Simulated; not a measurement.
`C#C[SiH2][GaH2]` + `PS` → `S[PH][GaH2]` + `C#C[SiH3]` at 500 K and 1 bar (cleavage of the Ga–Si bond).

Calculated with an electronic-structure code (gas phase, PBE0-D4/def2-TZVP geometries, no zero-point term in ΔE). CCSD(T)/CBS is the MP2 limit (def2-TZVPP, def2-QZVPP) plus CCSD(T) − MP2 in def2-TZVPP, frozen cores. This one scheme is used for every species. For Ga outer-core shells are correlated without core-valence functions, which leaves a few kJ/mol of doubt a bond. Scalar relativity is left out up to krypton. One conformer a species, not always the lowest. Close contacts that the SMILES don't draw, and that count in the energies: Ga···S 2.53 Å in `S[PH][GaH2]`.

| species | CCSD(T)/CBS energy (Eh) | H − E (kJ/mol) | S (J/(mol·K)) |
| --- | --- | --- | --- |
| `C#C[SiH2][GaH2]` | -2292.05082 | 175.8 | 423.9 |
| `PS` | -740.51379 | 96.2 | 298.4 |
| `S[PH][GaH2]` | -2665.06354 | 126.1 | 372.3 |
| `C#C[SiH3]` | -367.52081 | 145.9 | 311.6 |

H − E and S are ideal-gas, rigid-rotor, harmonic terms from PBE0-D4/def2-TZVP, for one conformer and one mirror image of each species. 1 Eh = 2625.50 kJ/mol, R = 8.31446 J/(mol·K).

Question: By hand: ΔE, ΔH, ΔS and ΔG.

Answer: ΔE = (-2665.06354) + (-367.52081) − (-2292.05082) − (-740.51379) = -0.01974 Eh = -51.8 kJ/mol. Δ(H − E) = 126.1 + 145.9 − 175.8 − 96.2 = 0.0, so ΔH = -51.8 kJ/mol. ΔS = 372.3 + 311.6 − 423.9 − 298.4 = -38.4 J/(mol·K). ΔG = -51.8 − 500 × (-38.4)/1000 = -32.6 kJ/mol.

Question: By hand: the equilibrium constant, and the temperature at which ΔG would vanish if ΔH and ΔS stayed fixed.

Answer: log₁₀ K = −ΔG/(RT ln 10) = 3.4. ΔG = 0 at ΔH/ΔS = 1349 K.

TΔS isn't small against ΔH here. A doubt of 5 kJ/mol in ΔE shifts log₁₀ K by 0.5 here. Other conformers and mirror images would add mixing entropy, several J/(mol·K) or more a flexible species. Modes under 60 cm⁻¹, often nearly free rotors, make the harmonic entropy too high. These are equilibria of isolated gas molecules and say nothing of rates. Largest T1 diagnostic: 0.014 (customary marks: 0.02 for closed shells, 0.045 for open ones).

Wall times of runs on species here (5 to 9 atoms): PBE0-D4/def2-TZVPP single point (4 runs), 0.85 to 5.5 s each; MP2/def2-QZVPP single point (3 runs), 4.9 to 35 s each; PBE0-D4/def2-TZVP relaxation (4 runs), 4.9 to 76 s each; CCSD(T)/def2-TZVPP single point (4 runs), 4.2 s to 2.7 min each; PBE0-D4/def2-TZVP vibrational analysis (4 runs), 20 s to 3.6 min each; CCSD(T)/def2-QZVPP single point, 47 s. They ran on 2 threads of AMD EPYC 9R45 or Arm Neoverse V1 (where recorded). Some hosts were shared, and the program was a development build.
